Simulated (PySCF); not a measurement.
Level of theory: B3LYP-D3(BJ)/def2-TZVP // r2SCAN-D4/def2-SVP (PySCF). All species are isolated molecules in the gas phase. One relaxed conformer stands for a flexible species; it need not be the lowest. B3LYP has the VWN-RPA correlation part, as in Gaussian. 

Reference species: [Ag(CO)(H)] (neutral, multiplicity 1).

The mean distance from the central atom to its bonded neighbours is 1.833 Å and the HOMO–LUMO gap is 4.08 eV. The coordination number comes out as 2 and the charge on the central atom (Mulliken) is -0.01 e.

After one change: the mean distance from the central atom to its bonded neighbours rises by 0.284 Å; the HOMO–LUMO gap increases by 0.56 eV; the coordination number increases by 1; the charge on the central atom (Mulliken) increases by 0.34 e.

What was changed between the two runs? The new species is one of these.
(A) [Ag(C2H4)(OH)]
(B) [Ag(NH3)(OH)]
(C) [Ag(CNH)(OH)]
(D) [Ag(NH3)(F)]

A, [Ag(C2H4)(OH)]
